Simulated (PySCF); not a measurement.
Calculation: PySCF with PBE-D3(BJ)/def2-TZVP // PBE0-D3(BJ)/def2-SVP. Isolated molecules, 0 K electronic values unless said otherwise. One relaxed conformer stands for a flexible species; it need not be the lowest. Excitations are Tamm–Dancoff values on a coarser integration grid. The basis has no diffuse functions, so Rydberg states are missing or too high.

Reference species: [Al(Cl)3(CH3OH)] (neutral, multiplicity 1).

T1 excitation (TDA): 5.80 eV
S1 oscillator strength: 0.000
S1 excitation (TDA): 5.85 eV

Changed species: [Al(Cl)3(H2O)] (adduct with H2O; the reference has adduct with CH3OH).

Task: What does the change do to the T1 excitation (TDA), S1 oscillator strength and S1 excitation (TDA)?

Result: the T1 excitation (TDA) drops by 0.21 eV, to 5.59 eV; the S1 oscillator strength stays essentially unchanged; the S1 excitation (TDA) falls by 0.21 eV, to 5.64 eV.
